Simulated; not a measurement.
Reactions of F2H3InOSi (`[F][In]([F])[O][SiH3]`).

Calculated with an electronic-structure code (gas phase, PBE0-D4/def2-TZVP geometries, no zero-point term in ΔE). CCSD(T)/CBS is the MP2 limit (def2-TZVPP, def2-QZVPP) plus CCSD(T) − MP2 in def2-TZVPP, frozen cores. This one scheme is used for every species. DFT in def2-TZVPP. def2 core potentials past Kr. For Cd, Ga, Ge, In, Se outer-core shells are correlated without core-valence functions, which leaves a few kJ/mol of doubt a bond. Scalar relativity is left out up to krypton. Each species was taken in one conformer, which may not be the lowest.

| reaction | ωB97M-V (kcal/mol) | HF/CBS(def2) (kcal/mol) | B2PLYP (kcal/mol) | PBE-D4 (kcal/mol) | CCSD(T)/CBS(def2) (kcal/mol) |
| --- | --- | --- | --- | --- | --- |
| `[F][In]([F])[O][SiH3]` + `CC[SeH]` → `CC[Se][SiH3]` + `[OH][In]([F])[F]` | 8.8 | 15.6 | 9.8 | 4.1 | 8.8 |
| `[F][In]([F])[O][SiH3]` + `C[Se]C` → `C[Se][In]([F])[F]` + `CO[SiH3]` | -7.8 | -8.0 | -7.4 | -9.8 | -6.2 |
| `[F][In]([F])[O][SiH3]` + `[NH2][GaH][SiH3]` → `[SiH3][NH][GaH][SiH3]` + `[OH][In]([F])[F]` | 9.8 | 14.1 | 10.3 | 7.4 | 10.2 |
| `[F][In]([F])[O][SiH3]` + `NC(O)O` → `NC(O)O[SiH3]` + `[OH][In]([F])[F]` | 2.6 | 5.8 | 3.2 | 1.6 | 3.6 |
| `[F][In]([F])[O][SiH3]` + `CC(=N)Cl` → `C/C(Cl)=N\[SiH3]` + `[OH][In]([F])[F]` | 15.0 | 20.0 | 15.4 | 11.9 | 15.9 |
| `[F][In]([F])[O][SiH3]` + `C[CH2][Cd][OH]` → `C[CH2][In]([F])[F]` + `[OH][Cd][O][SiH3]` | -5.1 | -5.6 | -4.5 | -5.0 | -4.2 |
| `[F][In]([F])[O][SiH3]` + H₂Se → `[F][In]([F])[SeH]` + `O[SiH3]` | -20.8 | -19.3 | -20.4 | -22.4 | -19.9 |
| `[F][In]([F])[O][SiH3]` + `C#C` → `C#[C][In]([F])[F]` + `O[SiH3]` | -0.5 | 1.2 | 0.5 | -0.2 | 1.0 |
| `[F][In]([F])[O][SiH3]` + `[BH2][GeH2][SiH3]` → `[BH2][GeH2][SiH2][SiH3]` + `[OH][In]([F])[F]` | 21.4 | 30.1 | 22.3 | 13.7 | 21.1 |

Largest T1 diagnostic: 0.018, for `[OH][In]([F])[F]`.

Wall times of runs on species here (3 to 13 atoms): PBE-D4/def2-TZVPP single point (23 runs), 0.4 to 3.7 s each on 2 to 4 threads; wB97M-V/def2-TZVPP single point (23 runs), 1.1 to 17 s each on 2 to 4 threads; MP2/def2-QZVPP single point (20 runs), 4.3 to 35 s each on 2 to 4 threads; CCSD(T)/def2-TZVPP single point (23 runs), 1.1 s to 4.6 min each on 2 to 4 threads, plus one NVIDIA H100 GPU for one of the runs. They ran on various AMD EPYC, Arm Neoverse and Intel Xeon processors (where recorded). Some hosts and some GPUs were shared with other jobs. The program was a development build.
